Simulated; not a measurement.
Species: Po61+. Configuration: [Ar] 3d5.

All-electron calculation, scalar-relativistic Kohn-Sham, SCAN, spin-polarised, spherical densities, finite nucleus; open shells are filled with parallel spins first (spin-orbit coupling, left out, can overturn this in heavy ions); meta-GGA in the generalised Kohn-Sham scheme; Fermi nuclear charge, rms radius 5.5628 fm. Program: a radial shooting solver on a logarithmic mesh with Libxc functionals.

Energy parts (Ry):
| part | energy |
|---|---|
| total | -37041.7825 |
| kinetic | 43005.0379 |
| electron-nucleus | -84397.0151 |
| Hartree | 4842.0212 |
| exchange-correlation | -491.8265 |

Orbitals (lengths in bohr, moments of r in powers of bohr):
orbital  occ.  eigenvalue (Ry)      <r^2>
1s up       1        -7174.661  0.0003355
1s down     1        -7174.573  0.0003355
2s up       1        -1549.657   0.005021
2s down     1        -1547.112   0.005009
2p up       3        -1368.226   0.004301
2p down     3        -1366.073   0.004287
3s up       1        -581.9037    0.02984
3s down     1        -578.6600    0.03001
3p up       3        -529.0892    0.03036
3p down     3        -525.8619    0.03054
3d up       5        -483.0816    0.02428

The highest occupied level is 3d up at -6572.7 eV. Spin moment in Bohr magnetons: 5. The spin density at the nucleus is -140.6 e/bohr^3 (1s -48.9, 2s -610.5, 3s 518.8). For comparison, the ionisation energy in NIST's Atomic Spectra Database is 6557 eV (theoretical). In exact Kohn-Sham theory the highest level is minus the ionisation energy; the functional's error, spin-orbit coupling or QED terms that a run lacks, the filling of open shells and the uncertainty of a tabulated value can all part the two. The electron density at the nucleus is 3.469e+06 e/bohr^3 (large components only). Summed over all electrons, <r^2> = 0.4004 bohr^2, which gives a Langevin (diamagnetic) susceptibility term of -0.317 x 10^-6 cm^3/mol.

Empty levels of this run are not shown, since the potential may be unsettled where no density lies.

Cost: the calculation behind this took 0.12 s (wall time) on one thread (processor not recorded).
